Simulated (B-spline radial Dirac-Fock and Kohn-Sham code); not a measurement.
## Es²⁺: non-radiative channels of the 2p3/2 vacancy

System: the Es²⁺ ion, configuration 1s2 2s2 2p6 3s2 3p6 3d10 4s2 4p6 4d10 4f14 5s2 5p6 5d10 5f11 6s2 6p6.

Input file task.json (cfg lists n, l and occupation; rrms is the nuclear radius in fm):

```json
{"items": [{
  "Z": 99,
  "q": 2,
  "cfg": [[1, 0, 2], [2, 0, 2], [2, 1, 6], [3, 0, 2], [3, 1, 6], [3, 2, 10], [4, 0, 2], [4, 1, 6], [4, 2, 10], [4, 3, 14], [5, 0, 2], [5, 1, 6], [5, 2, 10], [5, 3, 11], [6, 0, 2], [6, 1, 6]],
  "A": 252,
  "rrms": 5.8505,
  "do": ["binding", "quiet", "decay"],
  "holes": ["K", "L1", "L2", "L3", "M1", "M2", "M3", "M4", "M5", "N1", "N2", "N3", "N4", "N5", "N6", "N7"]
}]}
```

Launch: `python xray_run.py task.json out`

Level of theory: a relativistic independent-particle model: LDA orbitals of the hole state, radiative multipoles to third order, Auger rates from the Coulomb interaction with a continuum orbital, Dirac-Fock energies; a radial finite-basis atomic code. Kinetic energies are configuration averages from the vacuum level; the two-hole energies are estimated from single-hole states.

```
transition  kinetic energy (eV)  width (meV)  share (%)
   L3-M1M3               8024.3          158        3.2
   L3-M2M3               8431.7          272        5.5
   L3-M3M3               9734.8          288        5.8
   L3-M3M4              10377.4          330        6.6
   L3-M3M5              10633.6          402        8.1
   L3-M4M5              11264.2          867       17.4
   L3-M5M5              11517.3          532       10.7
   L3-M4N5              14726.1          145        2.9
   L3-M5N4              14910.0          176        3.5
   L3-M5N5              14976.2          205        4.1
```

The listed channels hold 68 % of the non-radiative rate. Summed by principal shells, of 4.98 eV in all: LMM 61.8 %, LMN 27.8 %, LMO 5.8 %, LNN 2.9 %, LNO 1.2 %, LMP 0.4 %.

Values without a named source are computed, but for edge energies of neutral atoms, which are taken from tables.
